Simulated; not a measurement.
CH4ClGaSe, SMILES `[CH3][Ga]([Cl])[SeH]` at its PBE0-D4/def2-TZVP geometry, where that method's forces vanish. Charge 0, multiplicity 1.

| atom | x (Å) | y (Å) | z (Å) |
| --- | --- | --- | --- |
| C1 | 0.0273 | -1.2021 | 0.8353 |
| Ga2 | 0.1576 | 0.3816 | -0.2947 |
| Cl3 | 2.0832 | 0.9782 | -1.0554 |
| Se4 | -1.6061 | 1.7452 | -0.9330 |
| H5 | -1.0011 | -1.3820 | 1.1480 |
| H6 | 0.3952 | -2.0701 | 0.2850 |
| H7 | 0.6559 | -1.0694 | 1.7178 |
| H8 | -0.7120 | 2.6186 | -1.7030 |

(1) For each bond, give half the difference of the two atoms' forces along it (eV/Å; positive pushes the atoms apart) under PBE-D4, r2SCAN-D4, B3LYP-D4, ωB97M-V in def2-TZVPP. (Estimate.)

## Answers

(1) The program gave:
```tsv
bond	length (Å)	PBE-D4	r2SCAN-D4	B3LYP-D4	ωB97M-V
C1–Ga2	1.950	-0.01	-0.01	0.10	0.01
C1–H5	1.090	0.09	-0.02	-0.07	-0.04
C1–H6	1.092	0.10	-0.01	-0.07	-0.05
C1–H7	1.092	0.10	-0.01	-0.07	-0.05
Ga2–Cl3	2.155	0.17	0.00	0.18	0.03
Ga2–Se4	2.319	0.11	-0.01	0.09	-0.08
Se4–H8	1.468	0.26	-0.01	0.04	-0.11
```

B3LYP here is the variant with VWN-RPA as its local correlation; programs differ in this.

Wall times of runs on this molecule (8 atoms): PBE-D4/def2-TZVPP single point, 1.7 s; r2SCAN-D4/def2-TZVPP single point, 3 s; wB97M-V/def2-TZVPP single point, 8 s; PBE0-D4/def2-TZVP vibrational analysis, 1.7 min. They ran on 4 threads of Intel Xeon Platinum 8488C. The hosts were shared, and the program was a development build.
